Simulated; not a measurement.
```yaml
crystal:
  periodic: [false, false, false]
  atoms:
    - {symbol: B, position_ang: [-1.514054, -1.528945, 0.793860]}
    - {symbol: N, position_ang: [-0.906048, -0.622908, -0.054926]}
    - {symbol: C, position_ang: [0.319643, 0.120459, 0.179059]}
    - {symbol: C, position_ang: [1.372205, -0.234110, -0.859788]}
    - {symbol: C, position_ang: [0.047260, 1.616484, 0.208373]}
    - {symbol: H, position_ang: [-1.007304, -1.759743, 1.855539]}
    - {symbol: H, position_ang: [-2.530786, -2.056633, 0.445193]}
    - {symbol: H, position_ang: [-1.327731, -0.422343, -0.951143]}
    - {symbol: H, position_ang: [0.676541, -0.192681, 1.164661]}
    - {symbol: H, position_ang: [2.305360, 0.300225, -0.667512]}
    - {symbol: H, position_ang: [1.577752, -1.305924, -0.853347]}
    - {symbol: H, position_ang: [1.032363, 0.041244, -1.863494]}
    - {symbol: H, position_ang: [0.962815, 2.175551, 0.414697]}
    - {symbol: H, position_ang: [0.962815, 2.175551, 0.414697]}
    - {symbol: H, position_ang: [-0.340351, 1.957550, -0.757066]}
basis:
  gaussian: {orbitals: 6-31G}
hamiltonian: {xc: {name: PBE0-DH}, pseudopotentials: {relativity: none}}
accuracy: high
scf: {lower_state_search: off}
output: {forces: true}
```

```sh
$ dft run in.yaml --threads 4 --pin off --events-out ev --progress --plain --max-ram 10444MiB
```

Output, abridged:

```
Error: two nuclei lie on one point
```

(1) What is wrong with this run?

Results:

(1) One atom was put on top of another. The input was rejected before any iteration.
